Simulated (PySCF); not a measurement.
# Levels along the 11-electron series

One electron added to the closed shell [Ne]: EOM-EA-CCSD calculated with PySCF 2.14, two-component X2C-1e with screened spin-orbit coupling, each ion in its own even-tempered basis, 1s2 frozen, the virtual space cut to natural spinors and corrected at second order; no Breit or QED terms. Binding energy of 3s1/2 and energies of the other levels above it, in eV.

```
  ion  3s1/2 binding  3p1/2 − 3s1/2  3p3/2 − 3s1/2  3d3/2 − 3s1/2  3d5/2 − 3s1/2  NIST ionisation energy
Os⁶⁵⁺         7613.0         165.84         593.73         790.65         887.13           7610 ± 30 (t)
Ir⁶⁶⁺         7859.0         169.92         625.46         825.37         927.83           7850 ± 40 (t)
Pt⁶⁷⁺         8108.8         173.24         657.43         860.90         969.61           8100 ± 40 (t)
Au⁶⁸⁺         8364.5         177.31         692.11         898.62         1013.9           8360 ± 50 (t)
Hg⁶⁹⁺         8624.4         180.76         727.30         937.10         1059.2           8620 ± 50 (t)
Tl⁷⁰⁺         8889.4         183.93         764.31         977.50         1106.7           8880 ± 60 (t)
Pb⁷¹⁺         9160.8         188.52         804.02         1020.5         1157.2           9150 ± 60 (t)
At⁷⁴⁺        10005.2         199.96         932.91         1159.7         1320.7           9990 ± 90 (t)
Rn⁷⁵⁺        10297.4         203.59         979.38         1209.5         1379.4         10290 ± 100 (t)
```

Estimate the missing row, Bi⁷²⁺.

The calculation gives 3s1/2 binding 9436.4; 3p1/2 − 3s1/2 191.83; 3p3/2 − 3s1/2 844.71; 3d3/2 − 3s1/2 1064.7; 3d5/2 − 3s1/2 1209.1. The NIST ionisation energy is 9430 ± 70 (t).

Each ion has its own basis, which adds noise of up to about 0.1 % of the binding energies along the series.

The 3p interval goes from 427.9 to 775.8 eV, as Z to the power 4.81; a hydrogen-like ion gives 4, and the power is higher where the screened charge Z − σ still grows faster than Z or where Zα is large.

NIST values marked (s) are semi-empirical, (t) theoretical.
